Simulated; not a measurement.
Question: These are the eigenvalues of the occupied orbitals of an atom or ion with whole-number occupations (hartree). Method: scalar-relativistic Kohn-Sham, PBE, spin-unpolarised, spherical densities, point nucleus; computed with a radial shooting solver on a logarithmic mesh with Libxc functionals.

1s: -5776.675
2s: -1469.722

Which element is it, and in what charge state? The configuration may be excited.

Answer: Z = 100, fermium, charge +96: Fm96+ in [He] 2s2. The 1s level, -5776.7 hartree, gives Z - s = 107.5 by -(Z - s)^2/2, which with screening and relativity narrows Z to a few neighbours, and the depths must fix Z and the occupations together.

Timing: the calculation behind this took 0.03 s (wall time) on one thread (processor not recorded).
